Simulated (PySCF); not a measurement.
# Correlation energy of Db(86+) (dubnium, charge +86)

Starting occupation: [Ar] 3d1, 3d3/2 with m_j = +3/2. Computed with PySCF 2.14 in an even-tempered Gaussian basis (14 s from 38 bohr⁻², ratio 2.8; 13 p from 50 bohr⁻², ratio 2.8; 8 d from 50 bohr⁻², ratio 2.8; 3 f from 150 bohr⁻², ratio 3), with X2C-1e with screened-nucleus spin-orbit coupling, Gaussian nucleus. Frozen: [Ne]; 9 electrons correlated; the 68 highest virtual spinors left out.

MP2 pair energies summed by pair of shells (mhartree):

```
       pair   energy  share (%)
3p3/2-3p3/2  -203.61       42.5
3p1/2-3p3/2  -113.19       23.6
3p3/2-3s1/2   -38.41        8.0
3d3/2-3p3/2   -36.01        7.5
3p1/2-3p1/2   -23.98        5.0
3p1/2-3s1/2   -21.03        4.4
3d3/2-3p1/2   -19.96        4.2
3s1/2-3s1/2   -13.83        2.9
3d3/2-3s1/2    -9.35        2.0
```

Total MP2 correlation energy: -479.36 mhartree.

At this charge the one-electron X2C treatment keeps the bare 1/r₁₂, with no two-electron picture change or Breit term. The effect here is smaller than on the frozen 1s shell.
